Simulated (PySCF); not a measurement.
Constitutional and geometric isomers with formula C2H4N2. Gas-phase values, no solvent. One relaxed conformer stands for each flexible species; it need not be the lowest. Strings in code marks are SMILES. All members: neutral, multiplicity 1. Level: r2SCAN-D4/def2-TZVP (PySCF). Delta-SCF ions had no search for a lower state.  The removal energy is E(N − 1 electrons) − E(N electrons) at the parent's geometry; ε(HOMO) is measured against the vacuum level.

```json
[
 {"species": "`N=C=CN` (C–C–N–H torsion 124°)", "−ε(HOMO) (eV)": "4.82", "vertical ionisation energy (Delta-SCF) (eV)": "8.00"},
 {"species": "`NC#CN`", "−ε(HOMO) (eV)": "4.95", "vertical ionisation energy (Delta-SCF) (eV)": "8.17"},
 {"species": "`[H]/N=C\\N=C` (C–N–C–N torsion 67°)", "−ε(HOMO) (eV)": "6.41", "vertical ionisation energy (Delta-SCF) (eV)": "9.60"},
 {"species": "`CNC#N`", "−ε(HOMO) (eV)": "6.43", "vertical ionisation energy (Delta-SCF) (eV)": "9.76"},
 {"species": "`CN=C=N`", "−ε(HOMO) (eV)": "6.61", "vertical ionisation energy (Delta-SCF) (eV)": "9.86"},
 {"species": "`[H]/N=C\\C=N/[H]` (N–C–C–N torsion 180°)", "−ε(HOMO) (eV)": "6.62", "vertical ionisation energy (Delta-SCF) (eV)": "withheld"}
]
```

Problem. Fit vertical ionisation energy (Delta-SCF) = a + b·x to the 5 complete rows by least squares, with x = −ε(HOMO) in eV. Give a, b and the rms residual, and predict the withheld value.

Solution. Means of the 5 rows: x̄ = 5.844, ȳ = 9.078 eV. Σ(x − x̄)² = 3.0983 and Σ(x − x̄)(y − ȳ) = 3.2097, so b = 1.036 and a = ȳ − b·x̄ = 3.024 eV. The rms residual is 0.046 eV. At x = 6.62 the line gives 9.88 eV, outside the range of the fitted rows. The run for `[H]/N=C\C=N/[H]` (N–C–C–N torsion 180°) gave 9.85 eV, so the line is off by 0.03 eV, within twice the rms residual.

Codes: PySCF.
